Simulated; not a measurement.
Values are calculated unless marked as measured or tabulated.
All-electron atom: the mendelevium ion Md2+ in [Rn] 5f12 6d1 (not the ground configuration).

Code: a radial shooting solver on a logarithmic mesh with Libxc functionals. Model: scalar-relativistic Kohn-Sham, PBE, spin-polarised, spherical densities, finite nucleus; open shells are filled with parallel spins first (spin-orbit coupling, left out, can overturn this in heavy ions); Fermi nuclear charge, rms radius 5.89 fm (estimated from 0.836 A^(1/3) + 0.57 fm).

Energy parts (hartree):
part                       energy
total                 -35607.3960
kinetic                43749.0150
electron-nucleus      -91805.6616
Hartree                13009.4923
exchange-correlation    -560.2417

Orbitals (lengths in bohr, moments of r in powers of bohr; r(max) is where P^2 peaks):
[
 {"orbital": "1s up", "occ.": "1", "eigenvalue (hartree)": "-5373.860", "<r>": "0.01181", "r(max)": "0.006776"},
 {"orbital": "1s down", "occ.": "1", "eigenvalue (hartree)": "-5373.860", "<r>": "0.01181", "r(max)": "0.006776"},
 {"orbital": "2s up", "occ.": "1", "eigenvalue (hartree)": "-1043.319", "<r>": "0.04950", "r(max)": "0.04154"},
 {"orbital": "2s down", "occ.": "1", "eigenvalue (hartree)": "-1043.318", "<r>": "0.04950", "r(max)": "0.04154"},
 {"orbital": "2p up", "occ.": "3", "eigenvalue (hartree)": "-834.8609", "<r>": "0.04751", "r(max)": "0.03660"},
 {"orbital": "2p down", "occ.": "3", "eigenvalue (hartree)": "-834.8601", "<r>": "0.04751", "r(max)": "0.03660"},
 {"orbital": "3s up", "occ.": "1", "eigenvalue (hartree)": "-271.5481", "<r>": "0.1281", "r(max)": "0.1184"},
 {"orbital": "3s down", "occ.": "1", "eigenvalue (hartree)": "-271.5368", "<r>": "0.1281", "r(max)": "0.1184"},
 {"orbital": "3p up", "occ.": "3", "eigenvalue (hartree)": "-214.8812", "<r>": "0.1346", "r(max)": "0.1237"},
 {"orbital": "3p down", "occ.": "3", "eigenvalue (hartree)": "-214.8691", "<r>": "0.1346", "r(max)": "0.1237"},
 {"orbital": "3d up", "occ.": "5", "eigenvalue (hartree)": "-172.6219", "<r>": "0.1231", "r(max)": "0.1016"},
 {"orbital": "3d down", "occ.": "5", "eigenvalue (hartree)": "-172.6121", "<r>": "0.1231", "r(max)": "0.1016"},
 {"orbital": "4s up", "occ.": "1", "eigenvalue (hartree)": "-73.27723", "<r>": "0.2748", "r(max)": "0.2626"},
 {"orbital": "4s down", "occ.": "1", "eigenvalue (hartree)": "-73.26981", "<r>": "0.2748", "r(max)": "0.2627"},
 {"orbital": "4p up", "occ.": "3", "eigenvalue (hartree)": "-54.83879", "<r>": "0.3003", "r(max)": "0.2854"},
 {"orbital": "4p down", "occ.": "3", "eigenvalue (hartree)": "-54.83270", "<r>": "0.3003", "r(max)": "0.2855"},
 {"orbital": "4d up", "occ.": "5", "eigenvalue (hartree)": "-38.73434", "<r>": "0.3102", "r(max)": "0.2879"},
 {"orbital": "4d down", "occ.": "5", "eigenvalue (hartree)": "-38.72742", "<r>": "0.3102", "r(max)": "0.2879"},
 {"orbital": "4f up", "occ.": "7", "eigenvalue (hartree)": "-22.55528", "<r>": "0.2995", "r(max)": "0.2458"},
 {"orbital": "4f down", "occ.": "7", "eigenvalue (hartree)": "-22.54433", "<r>": "0.2995", "r(max)": "0.2458"},
 {"orbital": "5s up", "occ.": "1", "eigenvalue (hartree)": "-17.45444", "<r>": "0.5561", "r(max)": "0.5333"},
 {"orbital": "5s down", "occ.": "1", "eigenvalue (hartree)": "-17.42086", "<r>": "0.5558", "r(max)": "0.5331"},
 {"orbital": "5p up", "occ.": "3", "eigenvalue (hartree)": "-11.52530", "<r>": "0.6318", "r(max)": "0.5982"},
 {"orbital": "5p down", "occ.": "3", "eigenvalue (hartree)": "-11.48331", "<r>": "0.6314", "r(max)": "0.5979"},
 {"orbital": "5d up", "occ.": "5", "eigenvalue (hartree)": "-5.98247", "<r>": "0.7280", "r(max)": "0.6658"},
 {"orbital": "5d down", "occ.": "5", "eigenvalue (hartree)": "-5.93490", "<r>": "0.7276", "r(max)": "0.6653"},
 {"orbital": "5f up", "occ.": "7", "eigenvalue (hartree)": "-0.94483", "<r>": "1.040", "r(max)": "0.7992"},
 {"orbital": "5f down", "occ.": "5", "eigenvalue (hartree)": "-0.89571", "<r>": "1.042", "r(max)": "0.7987"},
 {"orbital": "6s up", "occ.": "1", "eigenvalue (hartree)": "-2.99223", "<r>": "1.217", "r(max)": "1.113"},
 {"orbital": "6s down", "occ.": "1", "eigenvalue (hartree)": "-2.94638", "<r>": "1.218", "r(max)": "1.113"},
 {"orbital": "6p up", "occ.": "3", "eigenvalue (hartree)": "-1.61330", "<r>": "1.543", "r(max)": "1.358"},
 {"orbital": "6p down", "occ.": "3", "eigenvalue (hartree)": "-1.57109", "<r>": "1.545", "r(max)": "1.359"},
 {"orbital": "6d up", "occ.": "1", "eigenvalue (hartree)": "-0.55029", "<r>": "2.490", "r(max)": "1.991"},
 {"orbital": "6d down", "occ.": "0", "eigenvalue (hartree)": "-0.51365", "<r>": "2.500", "r(max)": "1.999"}
]

The highest occupied level is 6d up at -14.974 eV. Summed over all electrons, <r^2> = 55.52 bohr^2, which gives a Langevin (diamagnetic) susceptibility term of -44 x 10^-6 cm^3/mol. Spin moment in Bohr magnetons: 3. The density falls to 0.001 e/bohr^3 at r = 3.76 bohr. The spin density at the nucleus is -26.83 e/bohr^3 (1s 0.00, 2s -2.38, 3s -11.84, 4s 11.70, 5s -36.69, 6s 12.37).

Cost: the run behind this took 0.34 s on one thread (processor not recorded).
